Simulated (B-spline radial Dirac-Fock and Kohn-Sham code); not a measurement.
Lr⁵¹⁺: eigenvalues, ΔSCF and the reference

System: Lr⁵¹⁺, configuration [Kr] 4d10 4f6.

The density-functional columns are spherical, spin-unpolarised Dirac-Kohn-Sham results without Breit or QED terms: −ε is minus the orbital energy of the initial state and ΔSCF the difference of two total energies. The reference in the last column comes from Dirac-Fock ΔSCF + Breit + QED. All numbers are from a radial finite-basis atomic code, in eV; a selection of levels is shown. The Kohn-Sham columns are given as differences from the reference. For the 1s level of heavy atoms much of the gap between ΔSCF and the reference is the Breit and QED part, -1104.7 eV here; for other levels the error of the functional can be larger.

| level | LDA −ε − DF | LDA ΔSCF − DF | Dirac-Fock |
| --- | --- | --- | --- |
| K | +148.1 | +1119.0 | 155398.7 |
| L1 | -208.7 | +5.7 | 32515.4 |
| L2 | -107.8 | +169.7 | 31529.4 |
| L3 | -186.4 | +18.4 | 24780.5 |
| M1 | -149.4 | -67.0 | 10307.0 |
| M2 | -117.6 | -29.0 | 9859.7 |
| M3 | -121.6 | -46.0 | 8227.2 |
| M4 | -95.3 | -7.4 | 7552.4 |
| M5 | -99.8 | -15.8 | 7248.7 |
| N1 | -82.0 | -38.4 | 4361.4 |
| N2 | -67.0 | -22.7 | 4152.6 |
| N3 | -68.0 | -28.3 | 3652.9 |
| N4 | -46.7 | -5.5 | 3330.8 |
| N5 | -47.7 | -7.7 | 3239.3 |
| N6,7 | -41.1 | +2.5 | 2842.4 |

Values without a named source are computed, but for edge energies of neutral atoms, which are taken from tables.
